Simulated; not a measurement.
C3H10Si2 can be A, `C[SiH]1C[SiH2]C1`, or B, `C[SiH2]/C=C/[SiH3]`.

Calculated with an electronic-structure code (gas phase, PBE0-D4/def2-TZVP geometries, no zero-point term in ΔE). CCSD(T)/CBS is the MP2 limit (def2-TZVPP, def2-QZVPP) plus CCSD(T) − MP2 in def2-TZVPP, frozen cores. DFT in def2-TZVPP. B3LYP here is the variant with VWN-RPA as its local correlation; programs differ in this. Each species was taken in one conformer, which may not be the lowest.

(1) Which isomer does CCSD(T)/CBS put lower? Give the gap. (Estimate.)

(2) Give E(B) − E(A) in kJ/mol with B3LYP, CCSD(T)/def2-TZVPP, r2SCAN-D4, B2PLYP, ωB97M-V, MP2/def2-TZVPP, HF/def2-TZVPP. (Estimate.)

Largest T1 diagnostic: 0.011.

## Answers

(1) The calculation gave: A, by 110.2 kJ/mol.

(2) The calculation gave: B3LYP 90.2, CCSD(T)/def2-TZVPP 105.9, r2SCAN-D4 121.6, B2PLYP 99.7, ωB97M-V 119.0, MP2/def2-TZVPP 120.6, HF/def2-TZVPP 74.4. None reverses the order clearly.

In def2-TZVPP, CCSD(T) changes the Hartree–Fock value by +31.5 kJ/mol (the triples alone add +1.1 kJ/mol) and MP2 changes it by +46.2 kJ/mol. From PBE to PBE0 (25 % exact exchange), in def2-TZVPP and without D4, E(B) − E(A) moves by +10.0 kJ/mol.

Wall-clock times of runs on species here (15 atoms): PBE0-D4/def2-TZVPP single point (2 runs), 2.7 to 3.7 s each; CCSD(T)/def2-TZVPP single point (2 runs), 6.1 to 9.5 min each. They ran on 4 threads of AMD EPYC 7B13 or Intel Xeon Platinum 8581C. The hosts were shared, so the times are rough. The program was a development build.
